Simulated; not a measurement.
Calculated with an electronic-structure code (gas phase, PBE0-D4/def2-TZVP geometries, no zero-point term in ΔE). CBS: MP2 limit from def2 TZ/QZ plus the TZ coupled-cluster correction, frozen cores. DFT in def2-TZVPP. Elements past krypton have def2 core potentials. For In outer-core shells are correlated without core-valence functions, which leaves a few kJ/mol of doubt a bond. Each species was taken in one conformer, which may not be the lowest.

`CC(C)(C)[CH2][In]([Cl])[Cl]` + `CSS` → `C[S][In]([Cl])[Cl]` + `CC(C)(C)CS`  (formal exchange of groups at the In–C bond)

Is it downhill or uphill in electronic energy at CCSD(T)/CBS, and by how much? (Best estimate.)

The calculation gave: Downhill: ΔE = -14.7 kcal/mol.

What do these levels give: LDA (SPW92), PBE-D4, revPBE-D4, r2SCAN0-D4, CAM-B3LYP-D4, ωB97X-V, revPBE, BLYP, PBE0, r2SCANh, CCSD(T)/def2-SVP, CCSD/CBS(def2)? (Estimate.)

Computed: LDA (SPW92) -13.5, PBE-D4 -13.3, revPBE-D4 -13.5, r2SCAN0-D4 -15.8, CAM-B3LYP-D4 -15.4, ωB97X-V -15.7, revPBE -13.7, BLYP -13.8, PBE0 -15.2, r2SCANh -15.4, CCSD(T)/def2-SVP -20.5, CCSD/CBS(def2) -15.2 kcal/mol.

Largest T1 diagnostic among the species: 0.013.

In def2-TZVPP, CCSD(T) changes the Hartree–Fock value by +4.5 kcal/mol (the triples alone add +0.4 kcal/mol) and MP2 changes it by +4.7 kcal/mol. At CCSD(T), def2-SVP lies −5.8 kcal/mol from the extrapolated value and def2-TZVPP −0.7 kcal/mol. From BLYP to BHLYP (50 % exact exchange), in def2-TZVPP and without D4, ΔE moves by −3.1 kcal/mol.

Wall times of runs on species here (7 to 19 atoms): revPBE-D4/def2-TZVPP single point (4 runs), 1.6 to 6.5 s each on 2 to 4 threads, plus one NVIDIA H100 GPU for 2 of the runs; PBE0-D4/def2-TZVP vibrational analysis (2 runs), 57 s to 2.8 min each on 2 to 4 threads. They ran on AMD EPYC 7R13 or Arm Neoverse V2 (where recorded). Some hosts and some GPUs were shared with other jobs. The program was a development build.
